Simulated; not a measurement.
The numbers below are computed, except where a source is named.
Species: the niobium ion Nb14+. Configuration: [Ar] 3d9.

Level of theory: Dirac Kohn-Sham, PBE, spin-unpolarised, spherical densities, finite nucleus; open shells fill j = l - 1/2 first; Fermi nuclear charge, rms radius 4.324 fm (a radial shooting solver on a logarithmic mesh with Libxc functionals).

Energy parts (Ry):
total: -7490.72870
kinetic: 7758.42980
electron-nucleus: -17418.32893
Hartree: 2386.25393
exchange-correlation: -217.08350

Orbitals (lengths in bohr, moments of r in powers of bohr; r(90%) holds 90 % of the orbital's charge):
1s1/2: occ. 2; eigenvalue (Ry) -1406.733; r(90%) 0.0646; <r^2> 0.001757
2s1/2: occ. 2; eigenvalue (Ry) -217.7069; r(90%) 0.244; <r^2> 0.02931
2p1/2: occ. 2; eigenvalue (Ry) -201.9042; r(90%) 0.220; <r^2> 0.02217
2p3/2: occ. 4; eigenvalue (Ry) -194.8449; r(90%) 0.226; <r^2> 0.02354
3s1/2: occ. 2; eigenvalue (Ry) -55.18391; r(90%) 0.640; <r^2> 0.2161
3p1/2: occ. 2; eigenvalue (Ry) -49.22411; r(90%) 0.645; <r^2> 0.2126
3p3/2: occ. 4; eigenvalue (Ry) -48.02183; r(90%) 0.658; <r^2> 0.2219
3d3/2: occ. 4; eigenvalue (Ry) -37.58195; r(90%) 0.651; <r^2> 0.2009
3d5/2: occ. 5; eigenvalue (Ry) -37.34993; r(90%) 0.655; <r^2> 0.2037

The highest occupied level is 3d5/2 at -508.17 eV. The density falls to 0.001 e/bohr^3 at r = 1.38 bohr. Summed over all electrons, <r^2> = 3.768 bohr^2, which gives a Langevin (diamagnetic) susceptibility term of -2.98 x 10^-6 cm^3/mol.

The calculation behind this took 0.07 s (wall time) on one thread (processor not recorded).
